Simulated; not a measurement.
Relaxation of CH4ClNSi (8 atoms, charge 0, multiplicity 1), to a largest force component of 0.02 eV/Å in at most 40 steps.

Theory: RKS PBE0-D4/6-31G.

```xyz
8
Properties=species:S:1:pos:R:3
C -0.827 1.345 -0.177
N -0.035 0.571 0.394
Si 0.695 -0.948 0.061
Cl 0.078 -2.115 1.579
H -1.269 1.172 -1.162
H -1.115 2.270 0.318
H 2.119 -0.664 0.172
H 0.355 -1.632 -1.186
```

Problem. Where does it end, and by what steps?

Solution. The run converged. Limits of this set-up: no polarisation functions. After 10 steps the energy has fallen by 0.395 eV; H8 moved furthest, 0.25 Å.

```csv
step,energy less start (eV),largest force component (eV/Å),accepted
0,0.0000,2.412,yes
1,-0.3370,0.434,yes
2,-0.2572,1.095,no
3,-0.3640,0.306,yes
4,-0.3784,0.484,yes
5,-0.3914,0.109,yes
6,-0.3918,0.135,yes
7,-0.3942,0.151,yes
8,-0.3945,0.127,yes
9,-0.3951,0.050,yes
10,-0.3953,0.016,yes
```

```xyz
8
Properties=species:S:1:pos:R:3
C -0.834 1.348 -0.181
N 0.033 0.726 0.521
Si 0.730 -0.882 0.086
Cl 0.075 -2.288 1.604
H -1.261 0.986 -1.128
H -1.199 2.318 0.160
H 2.215 -0.794 0.175
H 0.240 -1.414 -1.237
```

The run took 33 s on 1 thread of Arm Neoverse V1, on a shared host, peak memory 0.15 GiB.
